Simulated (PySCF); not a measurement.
Si(Cl)(H)2(SeH) (ClH3SeSi), SMILES Cl[SiH2][SeH]. Atoms are numbered in the order given.

```xyz
6

Si    -0.9070    -0.6541     0.0000
Cl     0.5401    -2.1347     0.0000
Se     0.2360     1.3223     0.0000
H     -1.7463    -0.8087     1.2130
H     -1.7463    -0.8087    -1.2130
H     -1.0151     2.1055     0.0000
```
Charge 0, spin multiplicity 1.

Geometry: TPSSh-D3(BJ)/def2-SVP. The values are those of a single conformer.

The numbers are results of PySCF with PBE0/def2-TZVPD, not measurements.

Mulliken values depend strongly on the basis, most of all with diffuse functions as here. ESP charges are fitted to the potential on shells at 1.4 to 2.0 van der Waals radii. Atomic charges (e):

```tsv
atom	IAO	Mulliken	meta-Löwdin	ESP fit
Si1	0.71	0.40	0.60	0.03
Cl2	-0.31	-0.28	-0.29	-0.06
Se3	-0.22	-0.30	-0.21	-0.17
H4	-0.12	0.00	-0.09	0.02
H5	-0.12	0.00	-0.09	0.02
H6	0.07	0.18	0.08	0.15
```
